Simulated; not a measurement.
Cost and result up the ladder for OsCp(CO)2(CH2Ph) (C₁₄H₁₂O₂Os) (29 atoms). Total charge 0; singlet. Geometry: PBE-D4/def2-SVP.

| atom | x (Å) | y (Å) | z (Å) |
| --- | --- | --- | --- |
| C1 | 1.3477 | -0.6605 | -3.3946 |
| C2 | 1.0051 | -1.9808 | -2.9665 |
| C3 | 1.7710 | -2.2803 | -1.7760 |
| C4 | 2.5809 | -1.1359 | -1.4862 |
| C5 | 2.3288 | -0.1298 | -2.4731 |
| C6 | -1.2226 | -1.3483 | -0.7362 |
| C7 | -0.5872 | 1.1101 | -1.5347 |
| C8 | 0.8208 | 0.0429 | 0.7463 |
| C9 | -0.2960 | 0.5846 | 1.5790 |
| C10 | -0.5741 | 1.9696 | 1.6182 |
| C11 | -1.6352 | 2.4758 | 2.3811 |
| C12 | -2.4464 | 1.6079 | 3.1297 |
| C13 | -2.1790 | 0.2296 | 3.1095 |
| C14 | -1.1172 | -0.2730 | 2.3454 |
| O15 | -2.1849 | -1.9339 | -0.4260 |
| O16 | -1.1367 | 2.1199 | -1.7432 |
| Os17 | 0.3442 | -0.4989 | -1.3111 |
| H18 | 0.9515 | -0.1463 | -4.2781 |
| H19 | 0.3003 | -2.6571 | -3.4644 |
| H20 | 1.7580 | -3.2225 | -1.2162 |
| H21 | 3.2638 | -1.0366 | -0.6337 |
| H22 | 2.8143 | 0.8508 | -2.5360 |
| H23 | 1.6395 | 0.7876 | 0.6703 |
| H24 | 1.2286 | -0.8803 | 1.2069 |
| H25 | 0.0550 | 2.6604 | 1.0345 |
| H26 | -1.8296 | 3.5596 | 2.3929 |
| H27 | -3.2805 | 2.0040 | 3.7286 |
| H28 | -2.8029 | -0.4619 | 3.6970 |
| H29 | -0.9172 | -1.3565 | 2.3364 |

The program on 2 threads of AMD EPYC 7R13 on a shared host and a share (18 GiB) of an NVIDIA H100 80GB HBM3. Times are rough, and most runs start from the orbitals of an earlier one. No level here is sound enough to serve as a yardstick. Binding counts from free atoms at the same level (C triplet, O triplet, Os quintet, H doublet; other spins of the atoms weren't run), without zero-point energy or a counterpoise term.

In the def2 sets Os takes a core potential; there is no spin–orbit coupling. Single mean-field runs in def2-TZVP are fitted with def2-universal-jkfit. No other spin state of charge 0 was run. Another isomer (singlet) lies 0.16 eV lower at PBE0-D4/def2-TZVP; other spin states weren't run for this one.

Run but left out: MP2/def2-TZVP, CCSD(T)/def2-SVP (restricted singlet, unstable towards broken spin symmetry).

```json
{"level": "PBE0-D4/def2-TZVP", "functions": "608", "wall time": "12 s"}
{"level": "ωB97X-V/def2-TZVP", "functions": "608", "wall time": "13 s"}
{"level": "r2SCAN-D4/def2-TZVP", "functions": "608", "wall time": "13 s"}
{"level": "PBE0-D4/def2-SVP", "functions": "316", "wall time": "14 s"}
{"level": "PBE-D4/def2-TZVP (with forces)", "functions": "608", "wall time": "14 s"}
{"level": "PBE-D4/def2-SVP", "functions": "316", "wall time": "15 s"}
```

Problem. Estimate what each level gives for the binding energy per atom (eV).

Solution. 
```json
{"level": "PBE0-D4/def2-TZVP", "binding energy per atom (eV)": "5.22", "remarks": "restricted SCF unstable in HF"}
{"level": "ωB97X-V/def2-TZVP", "binding energy per atom (eV)": "5.13", "remarks": "restricted SCF unstable in HF"}
{"level": "r2SCAN-D4/def2-TZVP", "binding energy per atom (eV)": "5.19", "remarks": "restricted SCF unstable in HF"}
{"level": "PBE0-D4/def2-SVP", "binding energy per atom (eV)": "5.27", "remarks": "restricted SCF unstable in HF"}
{"level": "PBE-D4/def2-TZVP (with forces)", "binding energy per atom (eV)": "5.37", "remarks": "restricted SCF unstable in HF"}
{"level": "PBE-D4/def2-SVP", "binding energy per atom (eV)": "5.43", "remarks": "restricted SCF unstable in HF"}
```
